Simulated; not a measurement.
Te2+, 50 electrons, occupied as [Kr] 4d10 5s1 5p3 (not the ground configuration).

Calculated with a radial shooting solver on a logarithmic mesh with Libxc functionals: scalar-relativistic Kohn-Sham, LDA (Slater exchange, Perdew-Zunger correlation), spin-polarised, spherical densities, point nucleus; open shells are filled with parallel spins first (spin-orbit coupling, left out, can overturn this in heavy ions).

Energy parts (eV):
| part | energy |
|---|---|
| total | -184698.235 |
| kinetic | 193474.130 |
| electron-nucleus | -445934.407 |
| Hartree | 72369.272 |
| exchange-correlation | -4607.230 |

Orbitals (lengths in bohr, moments of r in powers of bohr):
orbital  occ.  eigenvalue (eV)      <r>
1s up       1        -31614.44  0.02784
1s down     1        -31614.26  0.02784
2s up       1        -4866.613   0.1200
2s down     1        -4866.519   0.1200
2p up       3        -4373.373   0.1048
2p down     3        -4373.247   0.1048
3s up       1        -984.6259   0.3226
3s down     1        -984.4708   0.3226
3p up       3        -824.2762   0.3206
3p down     3        -824.1113   0.3206
3d up       5        -581.0982   0.2970
3d down     5        -580.9451   0.2970
4s up       1        -184.7781   0.7646
4s down     1        -184.4427   0.7640
4p up       3        -134.9780   0.8214
4p down     3        -134.5863   0.8196
4d up       5         -62.4751   0.9716
4d down     5         -61.7765   0.9613
5s up       1         -34.8904    1.957
5s down     0         -31.6435    1.946
5p up       3         -24.2482    2.292
5p down     0         -20.9089    2.333
5d up       0         -11.3899    3.310
6s up       0         -10.8908    4.350
6s down     0          -9.8481    4.651
5d down     0          -9.1424    3.742
6p up       0          -7.9730    5.213
6p down     0          -7.3202    5.584
4f up       0          -5.4816    4.210
4f down     0          -4.3057    5.979

The highest occupied level is 5p up at -24.248 eV. The configuration is held as typed, so some empty levels lie below it. Spin moment in Bohr magnetons: 4. The density falls to 0.001 e/bohr^3 at r = 3.97 bohr.

Run time: the run behind this took 0.32 s of wall time on one thread (processor not recorded).
